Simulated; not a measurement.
Values are calculated unless marked as measured or tabulated.
Species: Po35+. Configuration: [Kr] 4d10 4f3. Level of theory: scalar-relativistic Kohn-Sham, BLYP, spin-polarised, spherical densities, finite nucleus; open shells are filled with parallel spins first (spin-orbit coupling, left out, can overturn this in heavy ions); Fermi nuclear charge, rms radius 5.5628 fm (a radial shooting solver on a logarithmic mesh with Libxc functionals).

Normalised radial functions P(r) = r R(r), r in bohr:

```
   r/bohr * 4d up (the largest magnitude, 1.76, reaches the edge; | marks zero)
 0.001773                             *
 0.002541                             *
 0.003672                             *
 0.005263                             *
 0.007543                             *
   0.0109                             *
  0.01562                             |*
  0.02239                             | *
  0.03235                             |   *
  0.04637                             |        *
  0.06646                             |             *
  0.09603                             |                 *
   0.1376                             |            *
   0.1973                        *    |
    0.285    *                        |
   0.4086  *                          |
   0.5856                *            |
   0.8461                          *  |
    1.213                             *
```

4d up: eigenvalue -1666.4 eV, 1 radial node at r = 0.182 bohr, <r> = 0.374 bohr, 90 % of the charge inside 0.547 bohr.

The calculation behind this took 0.21 s (wall time) on one thread (processor not recorded).
